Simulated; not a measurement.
These are frozen-core SC-NEVPT2@CASSCF(6e,6o)/aug-cc-pVTZ // PBE0-D3(BJ)/def2-TZVPD values and carry that method's errors.

Input:
```yaml
crystal:
  periodic: [false, false, false]
  atoms:
    - { symbol: N, position_ang: [-1.134923, -0.024262, -0.125171] }
    - { symbol: B, position_ang: [0.210977, 0.056607, 0.170467] }
    - { symbol: S, position_ang: [1.679184, -0.048661, -0.825428] }
    - { symbol: H, position_ang: [-1.512894, -0.170428, -1.050815] }
    - { symbol: H, position_ang: [-1.8459, 0.061569, 0.594023] }
    - { symbol: H, position_ang: [2.603557, 0.125177, 0.182173] }
basis:
  gaussian: { orbitals: aug-cc-pVTZ }
correlation:
  method: sc_nevpt2
  active_space: { window: { electrons: 6, orbitals: 6 } }
total_charge: -1
magnetization:
  spin_polarized: false
  initial_magnetization: 2
```

Output:

```
Functional definition: HF
1197 factors; integrals over basis functions are off by at most 1.2e-3 eV
mean field evaluation 1: about -13016.1548 eV, gradient 2.2e1 eV
mean field evaluation 2: about -13016.1637 eV, gradient 2.2e1 eV
mean field evaluation 4: about -13019.0767 eV, gradient 3.4e0 eV
mean field evaluation 8: about -13019.2033 eV, gradient 4.5e-1 eV
mean field evaluation 16: about -13019.2084 eV, gradient 3.1e-4 eV
mean field evaluation 32: about -13019.2082 eV, gradient 5.9e-2 eV
mean field evaluation 64: about -13019.2134 eV, gradient 1.5e-1 eV
mean field evaluation 96: about -13019.2086 eV, gradient 2.1e-1 eV
a density is far from that of the atoms, so the factors are made again for it
1222 factors; integrals over basis functions are off by at most 1.3e-3 eV
mean field evaluation 128: about -13019.2038 eV, gradient 2.4e-1 eV
mean field evaluation 160: about -13018.5617 eV, gradient 7.0e-3 eV
mean field evaluation 192: about -13019.1621 eV, gradient 1.1e0 eV
mean field -13019.20839122 eV, -478.4470836408 hartree, gradient 5.0e-6 eV, S^2 2.000000; 13 other end points of the search recorded, 0 dependent functions left out
reference -13019.20839122 eV, -478.4470836408 hartree; 17, 15 occupied and 194, 196 virtual orbitals, 1222 factors
state -13020.39287974 eV, -478.4906127912 hartree
state -13020.39287974 eV, -478.4906127912 hartree; corrected -13031.90798754 eV, -478.9137851977 hartree
Total energy: -13031.90798754 eV, -478.9137851977 hartree
```
